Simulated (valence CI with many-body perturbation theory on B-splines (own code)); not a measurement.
Cn CVII: magnetic and hyperfine properties of the levels

Computed by configuration interaction combined with many-body perturbation theory (CI+MBPT): four valence electrons over a frozen Dirac-Fock core [He], radial functions for each j: 11 s, 11 p, 10 d, 8 f, 5 g, 2 h, with the one-electron correlation potential Σ1 (screened to all orders), the two-electron term Σ2, the three-electron term Σ3, Breit, model QED; selected single and double excitations, second order for the rest, scaled by the run's own slope (own B-spline code, finite nucleus).

No measured spectrum was set against this ion. As an estimate, large intervals hold to a few tenths of a per cent, small ones and those within an open d or f shell to about a per cent. Among the levels kept, up to 1900 cm⁻¹ of a level comes from second order outside the variational space, and about a tenth of that is noise between levels of different J, which matters for small intervals. The start configuration was taken from a lighter ion of the sequence.

A/g_I is the dipole constant over the nuclear g factor μ/I (μ in nuclear magnetons, uniformly magnetised nucleus), B/Q the quadrupole constant per barn. Both hold the static response of the core; the bare values leave it out. Large factors of s and p1/2 electrons are usually good to 5 to 10 %; those of open d and f shells near neutrality can be off by tens of per cent, and small factors of p3/2, d and f electrons come from cancelling terms and can be off by a factor of two or in sign, in half-filled shells by more. B is blank for J = 1/2, where it vanishes, and for nearly pure S terms. Energies count from the lowest level. Levels with J = 0 are left out.

Levels are named by their leading jj configuration (3d3/2^4 stands for four electrons in 3d with j = 3/2), which in mixed levels can hold well under half, so a name can repeat and another be missing. Letters in brackets count levels of one name in rising energy.

| Level | E (eV) | g | A/g_I (MHz) | A/g_I bare | B/Q (MHz/b) | B/Q bare |
| --- | --- | --- | --- | --- | --- | --- |
| (2s^2 2p1/2 2p3/2) J=1 | 11221 | 1.428 | -2.30e+07 | -2.29e+07 | 3730000 | 3730000 |
| (2s^2 2p1/2 2p3/2) J=2 | 11230 | 1.067 | 2.97e+07 | 2.97e+07 | 7320000 | 7330000 |
| (2s 2p1/2^2 2p3/2) J=2 | 11764 | 1.408 | 6.74e+07 | 6.68e+07 | 7350000 | 7360000 |
| (2s 2p1/2^2 2p3/2) J=1 | 11930 | 1.088 | -6.08e+07 | -6.00e+07 | 3900000 | 3910000 |
| (2s^2 2p3/2^2) J=2 | 22585 | 1.245 | 3400000 | 3460000 | 141000 | 141000 |
| (2s 2p1/2 2p3/2^2) J=2 [a] | 22971 | 1.501 | 4.23e+07 | 4.19e+07 | 446000 | 447000 |
| (2s 2p1/2 2p3/2^2) J=3 | 23006 | 1.229 | 6.39e+07 | 6.36e+07 | -16000 | -16100 |
| (2s 2p1/2 2p3/2^2) J=2 [b] | 23200 | 0.984 | -5390000 | -5010000 | -314000 | -314000 |
| (2s 2p1/2 2p3/2^2) J=1 [a] | 23204 | 1.264 | -6.42e+07 | -6.35e+07 | -2800000 | -2810000 |
| (2s 2p1/2 2p3/2^2) J=1 [b] | 23207 | 1.203 | 1.62e+08 | 1.61e+08 | 2430000 | 2430000 |
| (2p1/2^2 2p3/2^2) J=2 | 23777 | 1.248 | 3200000 | 3370000 | 137000 | 137000 |
| (2s^2 2p1/2 3s) J=1 | 30520 | 1.235 | 9.24e+07 | 9.20e+07 | -33200 | -33200 |
| (2s^2 2p1/2 3p1/2) J=1 | 30659 | 0.566 | 7.16e+07 | 7.15e+07 | -7590 | -7590 |
| (2s 2p1/2^2 3s) J=1 | 31033 | 1.913 | 1.68e+08 | 1.66e+08 | 5520 | 5530 |
| (2s 2p1/2^2 3p1/2) J=1 | 31196 | 1.244 | 1.47e+08 | 1.46e+08 | -9230 | -9240 |
| (2s^2 2p1/2 3p3/2) J=2 | 34024 | 1.103 | 2.81e+07 | 2.81e+07 | 2500000 | 2500000 |
| (2s^2 2p1/2 3p3/2) J=1 | 34028 | 1.488 | -2.60e+07 | -2.59e+07 | 1260000 | 1260000 |
| (2s^2 2p1/2 3d3/2) J=2 | 34133 | 0.701 | 2.78e+07 | 2.78e+07 | 486000 | 488000 |
| (2s^2 2p1/2 3d3/2) J=1 | 34160 | 0.820 | -2.66e+07 | -2.66e+07 | 244000 | 245000 |
| (2s 2p3/2^3) J=2 | 34466 | 1.395 | 6.81e+07 | 6.76e+07 | -7560000 | -7570000 |
| (2s 2p1/2^2 3p3/2) J=2 | 34541 | 1.441 | 6.57e+07 | 6.51e+07 | 2490000 | 2490000 |
| (2s 2p1/2^2 3p3/2) J=1 | 34558 | 1.148 | -6.38e+07 | -6.31e+07 | 1270000 | 1270000 |
| (2s 2p3/2^3) J=1 | 34632 | 1.096 | -6.15e+07 | -6.07e+07 | -3560000 | -3570000 |
| (2s 2p1/2^2 3d3/2) J=1 | 34653 | 0.481 | -6.45e+07 | -6.39e+07 | 235000 | 236000 |
| (2s 2p1/2^2 3d3/2) J=2 | 34654 | 1.044 | 6.56e+07 | 6.50e+07 | 465000 | 467000 |
| (2s^2 2p1/2 3d5/2) J=3 | 34820 | 1.058 | 1.84e+07 | 1.84e+07 | 431000 | 433000 |
| (2s^2 2p1/2 3d5/2) J=2 | 34820 | 1.272 | -1.78e+07 | -1.77e+07 | 366000 | 367000 |
| (2p1/2 2p3/2^3) J=1 | 35092 | 1.428 | -2.34e+07 | -2.31e+07 | -3740000 | -3740000 |
| (2p1/2 2p3/2^3) J=2 | 35100 | 1.065 | 2.99e+07 | 2.99e+07 | -7600000 | -7610000 |
| (2s 2p1/2^2 3d5/2) J=3 | 35322 | 1.284 | 4.37e+07 | 4.33e+07 | 426000 | 428000 |
| (2s 2p1/2^2 3d5/2) J=2 | 35347 | 1.043 | -4.32e+07 | -4.28e+07 | 342000 | 343000 |

Timing: the run behind this took 3.1 min (wall time) on one thread of Arm Neoverse N1. The host was shared with other jobs, which can slow a run.
